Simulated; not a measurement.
Results of a calculation; reference values are marked as such.
Br4+, configuration [Ar] 3d10 4s1 4p1 4f1 (not the ground configuration).

Level of theory: Dirac Kohn-Sham, OLYP, spin-unpolarised, spherical densities, finite nucleus; open shells are shared between the two j in proportion to 2j + 1; Fermi nuclear charge, rms radius 4.1629 fm (a radial shooting solver on a logarithmic mesh with Libxc functionals).

Energy parts (eV):
| part | energy |
|---|---|
| total | -70791.819 |
| kinetic | 72595.503 |
| electron-nucleus | -169074.674 |
| Hartree | 28177.218 |
| exchange-correlation | -2489.866 |

Orbitals (lengths in bohr, moments of r in powers of bohr; r(max) is where P^2 peaks):
| orbital | occ. | eigenvalue (eV) | r(max) | small-component weight |
|---|---|---|---|---|
| 1s1/2 | 2 | -13377.12 | 0.02792 | 1.61e-02 |
| 2s1/2 | 2 | -1798.006 | 0.1593 | 3.18e-03 |
| 2p1/2 | 2 | -1625.990 | 0.1252 | 3.18e-03 |
| 2p3/2 | 4 | -1578.470 | 0.1284 | 3.10e-03 |
| 3s1/2 | 2 | -301.6041 | 0.4839 | 7.70e-04 |
| 3p1/2 | 2 | -241.6322 | 0.4750 | 7.19e-04 |
| 3p3/2 | 4 | -234.7521 | 0.4836 | 6.99e-04 |
| 3d3/2 | 4 | -130.6132 | 0.4276 | 5.85e-04 |
| 3d5/2 | 6 | -129.5017 | 0.4303 | 5.79e-04 |
| 4s1/2 | 1 | -72.3684 | 1.330 | 1.54e-04 |
| 4p1/2 | 0.333333 | -57.4334 | 1.455 | 1.28e-04 |
| 4p3/2 | 0.666667 | -56.5491 | 1.477 | 1.25e-04 |
| 4f5/2 | 0.428571 | -19.1406 | 2.800 | 2.79e-05 |
| 4f7/2 | 0.571429 | -19.1390 | 2.800 | 2.79e-05 |

The highest occupied level is 4f7/2 at -19.139 eV. The density falls to 0.001 e/bohr^3 at r = 4.09 bohr. The electron density at the nucleus is 4.432e+04 e/bohr^3.

Timing: the calculation behind this needed 0.13 s (wall time) on one thread (processor not recorded).
